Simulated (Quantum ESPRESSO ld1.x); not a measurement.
At6+, 79 electrons, occupied as [Xe] 4f14 5d10 6s1. Calculated with ld1.x of Quantum ESPRESSO 7.5: Dirac Kohn-Sham, PBE, spin-unpolarised, spherical densities, point nucleus.

Normalised radial functions P(r) = r R(r) (large component), r in bohr:

r	4f7/2	5p3/2	6s1/2
0.001631	0.0000	0.0051	0.0678
0.002175	0.0000	0.0086	0.0801
0.002901	0.0000	0.0144	0.0927
0.003869	0.0000	0.0238	0.1039
0.005161	0.0000	0.0389	0.1114
0.006939	0.0000	0.0632	0.1113
0.009254	0.0001	0.0985	0.0984
0.01234	0.0004	0.1481	0.0676
0.01646	0.0012	0.2115	0.0154
0.02196	0.0034	0.2810	-0.0550
0.02952	0.0096	0.3357	-0.1297
0.03937	0.0249	0.3318	-0.1711
0.05252	0.0612	0.2214	-0.1389
0.07004	0.1402	-0.0176	-0.0120
0.09342	0.2948	-0.3167	0.1610
0.1256	0.5664	-0.4797	0.2422
0.1675	0.9376	-0.2714	0.0930
0.2234	1.3302	0.2675	-0.2089
0.298	1.5785	0.6829	-0.3376
0.3975	1.5285	0.4501	-0.0515
0.5301	1.1813	-0.3765	0.4012
0.7127	0.6960	-1.1258	0.4580
0.9506	0.3075	-1.1888	-0.0700
1.268	0.0945	-0.7400	-0.7143
1.691	0.0185	-0.2823	-0.9192
2.255	0.0020	-0.0617	-0.6326
3.032	0.0001	-0.0062	-0.2364
4.044	0.0000	-0.0003	-0.0449
5.394	0.0000	0.0000	-0.0036

4f7/2: eigenvalue -261.41 eV, 0 radial nodes, <r> = 0.420 bohr, 90 % of the charge inside 0.661 bohr. 5p3/2: eigenvalue -178.39 eV, 3 radial nodes at r = 0.0688, 0.196, 0.471 bohr, <r> = 0.916 bohr, 90 % of the charge inside 1.31 bohr. 6s1/2: eigenvalue -81.359 eV, 5 radial nodes at r = 0.0176, 0.0715, 0.184, 0.410, 0.923 bohr, <r> = 1.74 bohr, 90 % of the charge inside 2.44 bohr.

Run time: the calculation behind this took 1.6 s of wall time on one thread (processor not recorded).
